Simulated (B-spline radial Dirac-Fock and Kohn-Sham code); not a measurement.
Model: multi-electron Dirac-Fock with separately optimised hole states, Breit and Lamb-shift corrections added in first order. Program: an atomic code on a B-spline grid. Correlation and solid-state effects are left out.

Q: Identify the element and charge state from the binding energies below (tabulated ground configuration; the least bound level is included).

| level | binding energy (eV) |
| --- | --- |
| K | 90788.3 |
| L1 | 20418.5 |
| L2 | 19814.9 |
| M1 | 8065.9 |
| M2,3 | 7467.7 |

A: Tl⁶⁴⁺: Z = 81 with 17 electrons, [Ne] 3s2 3p5. The hydrogen-like estimate √(E/Ry) = 81.7 for the K level lies 0.7 above Z (screening lowers it, relativity raises it); the outermost level, at 7467.7 eV, points to the charge.

Q: Identify the element and charge state from the binding energies below (tabulated ground configuration; the least bound level is included).

| level | binding energy (eV) |
| --- | --- |
| 3s | 8214.8 |
| 3p3/2 | 6949.9 |
| 3d3/2 | 6395.2 |
| 3d5/2 | 6212.8 |
| 4s | 3774.4 |
| 4p3/2 | 3312.6 |
| 4d | 3038.0 |

A: U⁵²⁺: Z = 92 with 40 electrons, [Kr] 4d4.

Q: Identify the element and charge state from the binding energies below (tabulated ground configuration; the least bound level is included).

```
level  binding energy (eV)
    K              77242.9
   L1              18712.1
 L2,3              17486.4
```

A: W⁶⁸⁺: Z = 74 with 6 electrons, [He] 2s2 2p2. The hydrogen-like estimate √(E/Ry) = 75.3 for the K level lies 1.3 above Z (screening lowers it, relativity raises it); the outermost level, at 17486.4 eV, points to the charge.

Q: An atom or ion in its tabulated ground configuration has these computed binding energies (the last is its least bound level). Which is it?

```tsv
level	binding energy (eV)
1s	33469.7
2s	5495.6
3p1/2	1225.3
3d3/2	922.3
3d5/2	910.7
4s	457.1
4d	304.7
```

A: I¹³⁺: Z = 53 with 40 electrons, [Kr] 4d4. The hydrogen-like estimate √(E/Ry) = 49.6 for the K level lies 3.4 below Z (screening lowers it, relativity raises it); the outermost level, at 304.7 eV, points to the charge.
